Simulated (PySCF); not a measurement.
BH5O3Si, SMILES O(B(O)O)[SiH3]. Atoms are numbered in the order given.

```xyz
10

B      0.0448    -0.9627     0.0000
O      0.8500    -2.0677     0.0000
H      0.3900    -2.9130     0.0000
O     -1.3304    -0.9933     0.0000
H     -1.7371    -1.8657     0.0000
O      0.6521     0.2560     0.0000
Si     0.0148     1.8016     0.0000
H     -0.8132     2.0348    -1.2171
H     -0.8132     2.0348     1.2171
H      1.1679     2.7399     0.0000
```

Geometry optimised at B3LYP-D3(BJ)/def2-SVP. Other conformers were not sampled.

The numbers are results of CAM-B3LYP/def2-TZVP (PySCF), not measurements.

Atomic charges (e):

| atom | Löwdin | meta-Löwdin | IAO |
|---|---|---|---|
| B1 | -1.12 | ___ | 0.64 |
| O2 | 0.18 | -0.53 | -0.57 |
| H3 | 0.20 | ___ | 0.36 |
| O4 | 0.17 | -0.55 | -0.59 |
| H5 | 0.20 | ___ | 0.37 |
| O6 | 0.25 | -0.63 | -0.67 |
| Si7 | 0.25 | 0.78 | 0.92 |
| H8 | -0.04 | ___ | -0.15 |
| H9 | -0.04 | ___ | -0.15 |
| H10 | -0.05 | ___ | -0.14 |

**Question.** Fill in the missing entries. (The exact figures need the calculation; the answer reports its results.)

**Answer.** 
- B1, meta-Löwdin: 0.59
- H3, meta-Löwdin: 0.35
- H5, meta-Löwdin: 0.35
- H8, meta-Löwdin: -0.12
- H9, meta-Löwdin: -0.12
- H10, meta-Löwdin: -0.11

**Question.** Give the Mayer and Wiberg (Löwdin basis) orders of the bonds. (Estimate from the structure and the level; the computed values follow.)

**Answer.** 
| bond | Mayer | Wiberg |
|---|---|---|
| B1–O2 | 1.33 | 1.97 |
| O2–H3 | 0.89 | 0.96 |
| B1–O4 | 1.28 | 1.94 |
| O4–H5 | 0.89 | 0.96 |
| B1–O6 | 1.23 | 1.84 |
| O6–Si7 | 1.07 | 1.41 |
| Si7–H8 | 0.96 | 0.96 |
| Si7–H9 | 0.96 | 0.96 |
| Si7–H10 | 0.96 | 0.97 |
